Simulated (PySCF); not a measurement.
Field gradients from PBE0/pcSseg-1 densities (PySCF, non-relativistic) at GFN2-xTB geometries, isolated species, one conformer each; χzz is the principal value of largest magnitude, with Q(14N) = 0.02044 b, Q(17O) = −0.0256 b. GFN2-xTB bond lengths can be off by several hundredths of an ångström, more for odd bonds, and the gradients follow them. With so small a basis the couplings can be 20 % off.

Problem. These 14N couplings (χzz in MHz, η) are listed in rising order: (-6.100, 0.09); (-5.527, 0.34); (-5.095, 0.37); (-4.722, 0.29); (-4.432, 0.45); (3.066, 0.77). Assign them to: the pyridine-type nitrogen of `[SiH3]Cc1cnsc1`; the silicon-bound nitrogen of `C[Si@]1(CN[SiH3])CO[SiH2]O1`; the silicon-bound nitrogen of `CN([SiH3])C/C=C\F`; the secondary amine nitrogen of `C[C@@H]1CCNC/C(=C/Cl)C1`; the nitrogen bonded to P and H of `C/C=C\[P@]1(=N)C[C@H](C)C1`; N9 (ring nitrogen) in `[Cl:1][c:2]1[cH:3][cH:4][cH:5][c:6]2[n-:7][n:8][n:9][c:10]12`.

Solution. -6.100 MHz, η 0.09: the secondary amine nitrogen of `C[C@@H]1CCNC/C(=C/Cl)C1`; -5.527 MHz, η 0.34: the silicon-bound nitrogen of `CN([SiH3])C/C=C\F`; -5.095 MHz, η 0.37: the silicon-bound nitrogen of `C[Si@]1(CN[SiH3])CO[SiH2]O1`; -4.722 MHz, η 0.29: the pyridine-type nitrogen of `[SiH3]Cc1cnsc1`; -4.432 MHz, η 0.45: N9 (ring nitrogen) in `[Cl:1][c:2]1[cH:3][cH:4][cH:5][c:6]2[n-:7][n:8][n:9][c:10]12`; 3.066 MHz, η 0.77: the nitrogen bonded to P and H of `C/C=C\[P@]1(=N)C[C@H](C)C1`.

Problem. These 17O couplings (χzz in MHz, η) are listed in rising order: (-8.030, 0.14); (-5.105, 0.39); (13.67, 0.65). Assign them to: O4 (sulfonyl oxygen) in `[CH3:1][S:2](=[O:3])(=[O:4])[C@@H:5]1[CH2:6][NH:7][C:8](=[O:9])[CH2:10]1`; O9 (siloxane oxygen) in `[CH3:1][Si@:2]1([CH2:3][NH:4][SiH3:5])[CH2:6][O:7][SiH2:8][O:9]1`; O5 (carbonyl oxygen) in `[CH3:1][NH:2][SiH2:3][C:4](=[O:5])[Si@H:6]([OH:7])[CH2:8][SiH3:9]`.

Solution. -8.030 MHz, η 0.14: O4 (sulfonyl oxygen) in `[CH3:1][S:2](=[O:3])(=[O:4])[C@@H:5]1[CH2:6][NH:7][C:8](=[O:9])[CH2:10]1`; -5.105 MHz, η 0.39: O9 (siloxane oxygen) in `[CH3:1][Si@:2]1([CH2:3][NH:4][SiH3:5])[CH2:6][O:7][SiH2:8][O:9]1`; 13.67 MHz, η 0.65: O5 (carbonyl oxygen) in `[CH3:1][NH:2][SiH2:3][C:4](=[O:5])[Si@H:6]([OH:7])[CH2:8][SiH3:9]`.

All sites together:

| nucleus | site | Vzz (au) | η | χzz (MHz) |
| --- | --- | --- | --- | --- |
| 14N | the pyridine-type nitrogen of [SiH3]Cc1cnsc1 | -0.983 | 0.29 | -4.722 |
| 14N | the silicon-bound nitrogen of C[Si@]1(CN[SiH3])CO[SiH2]O1 | -1.061 | 0.37 | -5.095 |
| 14N | the silicon-bound nitrogen of CN([SiH3])C/C=C\F | -1.151 | 0.34 | -5.527 |
| 14N | the secondary amine nitrogen of C[C@@H]1CCNC/C(=C/Cl)C1 | -1.270 | 0.09 | -6.100 |
| 14N | the nitrogen bonded to P and H of C/C=C\[P@]1(=N)C[C@H](C)C1 | 0.638 | 0.77 | 3.066 |
| 14N | N9 (ring nitrogen) in [Cl:1][c:2]1[cH:3][cH:4][cH:5][c:6]2[n-:7][n:8][n:9][c:10]12 | -0.923 | 0.45 | -4.432 |
| 17O | O4 (sulfonyl oxygen) in [CH3:1][S:2](=[O:3])(=[O:4])[C@@H:5]1[CH2:6][NH:7][C:8](=[O:9])[CH2:10]1 | 1.335 | 0.14 | -8.030 |
| 17O | O9 (siloxane oxygen) in [CH3:1][Si@:2]1([CH2:3][NH:4][SiH3:5])[CH2:6][O:7][SiH2:8][O:9]1 | 0.849 | 0.39 | -5.105 |
| 17O | O5 (carbonyl oxygen) in [CH3:1][NH:2][SiH2:3][C:4](=[O:5])[Si@H:6]([OH:7])[CH2:8][SiH3:9] | -2.273 | 0.65 | 13.67 |

Time and hardware: 8 timed runs behind this (PBE0/pcSseg-1 NMR shielding; inputs of 13 to 24 atoms) took 28 s to 3.6 min of wall time each (median 87 s), on one thread of various Arm Neoverse and Intel Xeon processors (where recorded). Some hosts were shared, so the times are rough.
